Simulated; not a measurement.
Results of a calculation; reference values are marked as such.
Spin polarisation of the 5f4 shell in neutral neptunium. Start: [Rn] 5f(up 2, down 2) 6d(up 0.5, down 0.5) 7s2; electrons of 5f are moved from spin down to spin up, other shells keep equal spins. Level of theory: scalar-relativistic Kohn-Sham, PBE, spin-polarised, spherical densities, finite nucleus; Fermi nuclear charge, rms radius of each element as measured or else 0.836 A^(1/3) + 0.57 fm (a radial shooting solver on a logarithmic mesh with Libxc functionals).

| moment (Bohr magnetons) | E - E(0) (eV) | e(5f up) (eV) | e(5f down) (eV) | 6d down minus up (eV) |
|---|---|---|---|---|
| 0 | 0.000 | -4.289 | -4.289 | 0.000 |
| 1 | -0.136 | -4.547 | -4.004 | 0.147 |
| 2 | -0.543 | -4.780 | -3.695 | 0.294 |
| 3 | -1.222 | -4.986 | -3.359 | 0.442 |
| 4 | -2.171 | -5.163 | -2.995 | 0.591 |

At moment 4 the spin-polarisation energy is -2.171 eV and the 5f exchange splitting 2.168 eV, that is 0.542 eV per Bohr magneton; E = -I m^2/4 would give I = 0.543 eV.

Run times: 5 timed runs behind this took 0.53 to 0.57 s of wall time each (median 0.54 s), on one thread (processor not recorded).
